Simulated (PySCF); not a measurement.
`ClC1=PC=C(C)C=P1`, C₅H₅ClP₂

Cartesian coordinates in Å; atom numbers follow the order of the lines, from 1:
```xyz
13

C    -2.018    0.025   -0.045
C    -0.514    0.009    0.002
C     0.107   -0.876    0.867
P     1.793   -1.157    1.150
C     2.529   -0.028    0.053
Cl    4.274   -0.042    0.089
P     1.858    1.113   -1.076
C     0.159    0.874   -0.849
H    -2.391    1.042   -0.145
H    -2.363   -0.545   -0.907
H    -2.444   -0.420    0.850
H    -0.540   -1.502    1.472
H    -0.455    1.509   -1.478
```

Computed, not measured: GIAO KT3/pcSseg-1 magnetisability, rotational g tensor and spin-rotation constants, non-relativistic, gas phase (PySCF 2.14.0). Geometry: GFN2-xTB.

**Question.** Give the nuclear spin-rotation constants along the inertial axes (H = +C I·J) beside the isotropic shieldings.

**Answer.** Rotational constants 2.4680, 0.8639, 0.6425 GHz. A star marks the isotopologue with that one atom substituted, in its own axes.
| atom | isotope | Caa (kHz) | Cbb (kHz) | Ccc (kHz) | mean (kHz) | σ (ppm) |
| --- | --- | --- | --- | --- | --- | --- |
| P4 | 31P | 6.693 | 2.034 | 0.782 | 3.170 | 113.9 |
| Cl6 | 35Cl | 0.492 | 0.411 | 0.199 | 0.368 | 595.0 |
| P7 | 31P | 6.654 | 2.034 | 0.780 | 3.156 | 116.6 |
| H9 | 1H | -0.194 | -0.036 | -0.036 | -0.088 | 29.2 |
| H10 | 1H | -0.205 | -0.095 | 0.016 | -0.095 | 28.8 |
| H11 | 1H | -0.187 | -0.006 | -0.063 | -0.086 | 29.5 |
| H12 | 1H | -0.052 | 0.051 | -0.070 | -0.024 | 23.2 |
| H13 | 1H | -0.052 | 0.050 | -0.069 | -0.024 | 23.1 |
| C1 | 13C* | 0.323 | 0.138 | 0.127 | 0.196 | 154.7 |
| C2 | 13C* | 1.177 | 0.335 | 0.056 | 0.523 | 53.8 |
| C3 | 13C* | 0.953 | 0.443 | 0.093 | 0.496 | 33.5 |
| C5 | 13C* | 1.812 | 0.309 | 0.124 | 0.748 | -18.6 |

For the geometry as given, no vibrational averaging.

**Question.** How do the rotational constants and the g tensor change when H9, H10, H11, H12, H13 are replaced by deuterium?

**Answer.** Constants 2.3305, 0.7875, 0.5929 GHz; g -0.0524, -0.0189, 0.0042, against -0.0555, -0.0204, 0.0047 before.

Time and hardware: the PySCF run behind this (13 atoms in its input) took 64 s (wall time) on one thread of Arm Neoverse N1, with a peak memory of 0.67 GiB. The host was shared, so the time is rough.
